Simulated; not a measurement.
W3+, configuration [Kr] 4d10 4f14 5s2 5p5.75 5d3 6p0.25 (fractional occupations, a model configuration). Method: Dirac Kohn-Sham, PBE, spin-unpolarised, spherical densities, finite nucleus; open shells are shared between the two j in proportion to 2j + 1; Fermi nuclear charge, rms radius 5.3658 fm; computed with a radial shooting solver on a logarithmic mesh with Libxc functionals.

Spin-orbit splittings of the eigenvalues, e(l+1/2) - e(l-1/2), with zeta = 2 splitting/(2l+1) and mean radii in bohr:

shell  occ.  splitting (eV)  zeta (eV)  <r> j=l-1/2  <r> j=l+1/2
2p        6            1353      901.8      0.06365      0.07161
3p        6           292.5      195.0       0.1905       0.2053
3d       10           63.62      25.45       0.1797       0.1842
4p        6           67.77      45.18       0.4546       0.4878
4d       10           12.49      4.996       0.5047       0.5161
4f       14           2.244     0.6410       0.6008       0.6101
5p     5.75           10.08      6.720        1.164        1.261
5d        3          0.9930     0.3972        1.708        1.752
5f        0         0.02012   0.005748        4.246        4.260
6p     0.25           1.491     0.9939        2.995        3.188

The run behind this took 0.25 s on one thread (processor not recorded).
